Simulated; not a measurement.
A set of 12 reactions (isomerisation), with CCSD(T)/CBS values in kJ/mol:

| reaction | ΔE |
| --- | --- |
| `N[C@H]1N[Si@H](F)S1` → `N=C(F)S[SiH2]N` | 200.3 |
| `B[Se]CC` → `CB(C)[SeH]` | -88.9 |
| `C#CCCC` → `CC=C1CC1` | 18.4 |
| `C[C@H]1[SiH2][C@@H]1Cl` → `C=C([SiH3])CCl` | -47.2 |
| `CCCC(C)(C)CC` → `CCCCCC(C)C` | 5.1 |
| `N[SiH2][SiH2]CO` → `CN([SiH3])[SiH2]O` | -206.4 |
| `C=CCOC=C` → `C#CCOCC` | 62.8 |
| `C=CCOC=C` → `CC(=O)C1CC1` | -89.2 |
| `CC[Si]O` → `C[SiH2]C=O` | 78.0 |
| `NC[SiH2]S` → `NCS[SiH3]` | 41.6 |
| `C/C(F)=C/N` → `C/C=N/CF` | 16.8 |
| `N[SiH2][SiH2]CO` → `C[SiH](N)O[SiH3]` | -350.0 |

Program: an electronic-structure code. Geometries: PBE0-D4/def2-TZVP. ΔE: electronic, gas phase. CCSD(T)/CBS is the MP2 limit (def2-TZVPP, def2-QZVPP) plus CCSD(T) − MP2 in def2-TZVPP, frozen cores. Double bonds are as drawn, so ΔE can hold a change between cis and trans. DFT in def2-TZVPP. B3LYP here is the variant with VWN-RPA as its local correlation; programs differ in this. For Se outer-core shells are correlated without core-valence functions, which leaves a few kJ/mol of doubt a bond. Scalar relativity is left out up to krypton. Each species was taken in one conformer, which may not be the lowest.

Q: Give the mean, mean absolute and largest difference (level minus CCSD(T)/CBS, kJ/mol) for: r2SCAN-D4, B3LYP-D4, ωB97X-V, ωB97M-V, r2SCAN, PBE0, B3LYP, MP2/def2-TZVPP, CCSD(T)/def2-TZVPP, HF/def2-QZVPP, MP2/def2-QZVPP, SCS-MP2/def2-QZVPP, HF/CBS(def2), CCSD/CBS(def2). (Estimate.)

A: The calculation gave: 
| level | mean | mean absolute | largest |
| --- | --- | --- | --- |
| r2SCAN-D4 | -2.7 | 11.3 | -24.7 |
| B3LYP-D4 | -2.3 | 7.4 | -22.6 |
| ωB97X-V | -3.6 | 8.8 | -21.7 |
| ωB97M-V | -1.8 | 4.8 | -12.3 |
| r2SCAN | -2.8 | 11.6 | -24.6 |
| PBE0 | 0.6 | 14.3 | -31.1 |
| B3LYP | -2.9 | 9.2 | -27.3 |
| MP2/def2-TZVPP | -3.9 | 7.2 | -21.6 |
| CCSD(T)/def2-TZVPP | -1.6 | 2.6 | -8.3 |
| HF/def2-QZVPP | -11.7 | 14.4 | -30.3 |
| MP2/def2-QZVPP | -2.9 | 7.7 | -19.5 |
| SCS-MP2/def2-QZVPP | -4.6 | 6.6 | -14.8 |
| HF/CBS(def2) | -11.7 | 14.5 | -30.8 |
| CCSD/CBS(def2) | -0.8 | 1.8 | -4.9 |

The largest T1 diagnostic in the set is 0.014, for `C[SiH2]C=O` (customary mark 0.02).

CCSD(T)/CBS is a level of theory with its own doubt, and the functionals carry their triple-zeta basis error, so these figures describe this set and don't rank the functionals.

Wall-clock times of runs on species here (10 to 26 atoms): PBE0-D4/def2-TZVPP single point (22 runs), 1.4 to 10 s each on 2 to 6 threads, plus one NVIDIA H100 GPU for 4 of the runs; wB97X-V/def2-TZVPP single point (22 runs), 2.9 to 16 s each on 2 to 6 threads, plus one NVIDIA H100 GPU for 4 of the runs; MP2/def2-QZVPP single point (22 runs), 3.5 to 74 s each on 2 to 6 threads, plus one NVIDIA H100 GPU for 4 of the runs; PBE0-D4/def2-TZVP vibrational analysis (11 runs), 71 s to 11 min each on 2 to 4 threads. They ran on various AMD EPYC, Arm Neoverse and Intel Xeon processors (where recorded). Some hosts and some GPUs were shared, and the program was a development build.
